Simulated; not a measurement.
Reactions of C3H6F2Si, SMILES `FC=C([SiH3])CF`.

Program: an electronic-structure code. Geometries: PBE0-D4/def2-TZVP. ΔE: electronic, gas phase. CBS: MP2 limit from def2 TZ/QZ plus the TZ coupled-cluster correction, frozen cores. This one scheme is used for every species. Double bonds are as drawn, so ΔE can hold a change between cis and trans. DFT in def2-TZVPP. B3LYP here is the variant with VWN-RPA as its local correlation; programs differ in this. def2 core potentials past Kr. For Ge, In, Se outer-core shells are correlated without core-valence functions, which leaves a few kJ/mol of doubt a bond. Scalar relativity is left out up to krypton. One conformer a species, not always the lowest.

```csv
reaction,HF/CBS(def2) (kJ/mol),ωB97M-V (kJ/mol),r2SCAN-D4 (kJ/mol),B3LYP-D4 (kJ/mol),CCSD(T)/CBS(def2) (kJ/mol)
`F/C=C(\[SiH3])CF` + HCl → `[SiH3]Cl` + `F/C=C\CF`,-111,-90,-90,-91,-90
`F/C=C(\[SiH3])CF` + `[SiH3][AlH][SH]` → `[SiH3][AlH][S][SiH3]` + `F/C=C\CF`,-60,-58,-59,-59,-61
`F/C=C(\[SiH3])CF` + `NCCO` → `OCCN[SiH3]` + `F/C=C\CF`,-55,-42,-41,-46,-43
`F/C=C(\[SiH3])CF` + silanol → `FCO[SiH3]` + `F/C=C/[SiH3]`,-1,14,13,11,17
`F/C=C(\[SiH3])CF` + `C=N` → `C=N/C([SiH3])=C\F` + fluoromethane,19,21,13,10,18
`F/C=C(\[SiH3])CF` + `[OH][GeH2][SH]` → `[OH][GeH]([SH])[CH2]F` + `F/C=C/[SiH3]`,-5,-7,-7,-9,-9
`F/C=C(\[SiH3])CF` + `C#CN` → `C#CN[SiH3]` + `F/C=C\CF`,-64,-45,-44,-49,-49
`F/C=C(\[SiH3])CF` + `[CH3][In]([OH])[F]` → `[CH3][In]([F])[O][SiH3]` + `F/C=C\CF`,-136,-101,-99,-103,-105
`F/C=C(\[SiH3])CF` + `CC[SeH]` → `CC[Se][SiH3]` + `F/C=C\CF`,-61,-54,-57,-56,-59
```

Largest T1 diagnostic: 0.016, for `[CH3][In]([OH])[F]`.

Wall times of runs on species here (2 to 14 atoms): PBE0-D4/def2-TZVPP single point (22 runs), 0.2 to 9.5 s each on 2 to 4 threads; PBE0-D4/def2-TZVP vibrational analysis (19 runs), 1.5 s to 4.9 min each on 2 to 4 threads, plus one NVIDIA H100 GPU for one of the runs. They ran on various AMD EPYC and Arm Neoverse processors (where recorded). Some hosts and some GPUs were shared, and the program was a development build.
